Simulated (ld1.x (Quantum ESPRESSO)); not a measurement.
Cutoff test, zirconium, RRKJ

- Element: Zr
- Generator: ld1.x (Quantum ESPRESSO) 7.5
- Type: norm-conserving RRKJ (Kleinman–Bylander form)
- Functional: revPBE
- Relativity: scalar-relativistic
- Frozen core: [Ar] 3d10
- Valence charge: 12
- Reference configuration: 4s2 4p6 4d2 5s2 5p0
- Partial waves: 4s (bound): rc 1.35 bohr; 4d (bound): rc 2.30 bohr; 4p (bound): rc 1.60 bohr
- Local potential: the p channel
- Core correction: a·sin(br)/r model core inside 0.70 bohr
- rho0: 0.02

Occupied shells without a wave of their own: 5s. They enter only through the test configuration that unscreens the potential, and ld1.x also counts them in the model core charge.

The pseudo-atom Hamiltonian at the reference potential is diagonalised in spherical Bessel functions j_l(qr) that vanish at 20 bohr, with q² up to the cutoff. All-electron valence levels (Ry): 4s -4.0052, 5s -0.3229, 4d -0.2621, 4p -2.3854, 5p -0.1065.

Question: How do the lowest levels (Ry) of each channel move with the cutoff, and are there ghosts?

Answer:

```csv
cutoff (Ry),s #1,s #2,d #1,d #2,p #1,p #2,f #1,Σ f·Δε (mRy)
8,-2.7146,-0.1840,-0.0873,0.0536,-2.0767,-0.0835,0.0964,5063.9
12,-3.1740,-0.2244,-0.1813,0.0467,-2.3173,-0.1011,0.0963,2432.9
18,-3.6645,-0.2752,-0.2489,0.0439,-2.3645,-0.1067,0.0963,932.0
25,-3.8783,-0.3029,-0.2610,0.0435,-2.3678,-0.1069,0.0963,405.2
35,-3.9760,-0.3192,-0.2621,0.0435,-2.3805,-0.1074,0.0963,98.5
40,-3.9811,-0.3206,-0.2621,0.0435,-2.3829,-0.1076,0.0963,70.8
50,-3.9826,-0.3208,-0.2621,0.0435,-2.3848,-0.1077,0.0963,56.4
60,-3.9893,-0.3216,-0.2621,0.0435,-2.3848,-0.1077,0.0963,41.1
80,-4.0016,-0.3237,-0.2621,0.0435,-2.3853,-0.1078,0.0963,9.5
100,-4.0050,-0.3244,-0.2621,0.0435,-2.3854,-0.1078,0.0963,0.8
120,-4.0051,-0.3244,-0.2621,0.0435,-2.3854,-0.1078,0.0963,0.5
400,-4.0053,-0.3244,-0.2621,0.0435,-2.3854,-0.1078,0.0963,0.0
```

Result: no extra level below or beside the all-electron valence levels (s, d, p, f tested); 10 mRy is reached at 80 Ry and 1 mRy at 100 Ry.

ld1.x takes every shell without a wave as core, so the model core holds the 5s electrons as well and exchange and correlation see them twice. This cancels in the reference configuration, but the file is broken for other ones, and its errors say nothing about a proper core correction. Its largest configuration-test error is -999 meV.

The calculation behind this took 3.1 s of wall time on one thread (processor not recorded).
